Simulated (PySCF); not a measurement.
## C–C bond dissociation enthalpy (kJ/mol), weakest such bond computed

Level of theory: M06-2X/def2-TZVP single points in PySCF, grid level 3; every species was optimised with PBE0-D3(BJ)/def2-SVP. Enthalpies at 298.15 K use unscaled GFN2-xTB harmonic frequencies. These were taken at the GFN2-xTB minima.

| molecule | value | site or products |
| --- | --- | --- |
| `CC(=[Se])CC#N` (C4H5NSe) | 327 | `C[C]=[Se]` + `[CH2]C#N` |
| isopropyldifluoroborane, `CC(C)B(F)F` (C3H7BF2) | 329 | CH3• + `C[CH]B(F)F` |
| dimethylethylborane, `CCB(C)C` (C4H11B) | 339 | CH3• + `[CH2]B(C)C` |
| propylboronic acid, `CCCB(O)O` (C3H9BO2) | 342 | `[CH2]C` + `[CH2]B(O)O` |
| 1-cyclopropylethanol, `C[C@H](O)C1CC1` (C5H10O) | 358 | CH3• + `O[CH]C1CC1` |
| 1-fluoro-2,2-dimethyl-propane, `CC(C)(C)CF` (C5H11F) | 364 | CH3• + `C[C](C)CF` |
| `NC(=O)C(F)(F)F` (C2H2F3NO) | 368 | `N[C]=O` + `F[C](F)F` |
| ethylgermane, `C[CH2][GeH3]` (C2H8Ge) | 369 | CH3• + `[CH2][GeH3]` |
| allyl vinyl ether, `C=CCOC=C` (C5H8O) | 408 | `[CH]=C` + `[CH2]OC=C` |
| `FC(F)(F)[C@@H]1CO1` (C3H3F3O) | 430 | `F[C](F)F` + `[CH]1CO1` |

Gas phase, one low conformer a species, no spin-orbit coupling; the best conformer of a species may have been missed, which can turn small differences round.

Time and hardware: 10 timed runs behind this (inputs of 9 to 17 atoms) needed 3.2 to 28 min of wall time each (median 9.9 min), on one thread of various Arm Neoverse and Intel Xeon processors. The hosts were shared with other jobs.
